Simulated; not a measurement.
System: AlCl, charge 0, multiplicity 3. SMILES: [Al][Cl]
Geometry: optimised at B3LYP-D3(BJ)/def2-TZVP.

Property: vertical singlet-triplet gap (E(singlet) - E(triplet); the singlet is one closed-shell determinant, which may describe it poorly; each state is the SCF solution reached for its spin), in kcal/mol. Cores are frozen in MP2, double hybrids, RPA and coupled cluster. Open shells: UHF or UKS. Spin-orbit coupling is left out. No relativistic terms. Basis-set limits of correlation are two-point, X^-3; Hartree-Fock from the larger set. The bracket is a focal-point correction in the basis named.

```csv
level,program,vertical singlet-triplet gap (kcal/mol)
MP2/def2-SVPD,unnamed code,-62.7
MP2/aug-cc-pV(T+d)Z,unnamed code,-64.1
MP2/aug-cc-pV(Q+d)Z,unnamed code,-64.5
SCS-MP2/aug-cc-pV(Q+d)Z,unnamed code,-68.5
"CCSD/CBS(aug-cc-pV(T+d)Z,aug-cc-pV(Q+d)Z)",unnamed code,-67.8
"RI-MP2/CBS(def2-TZVPPD,def2-QZVPPD)+[CCSD(T)-MP2]/def2-QZVPPD",unnamed code,-68.8
"CCSD(T)/CBS(aug-cc-pV(T+d)Z,aug-cc-pV(Q+d)Z)",unnamed code,-68.4
```
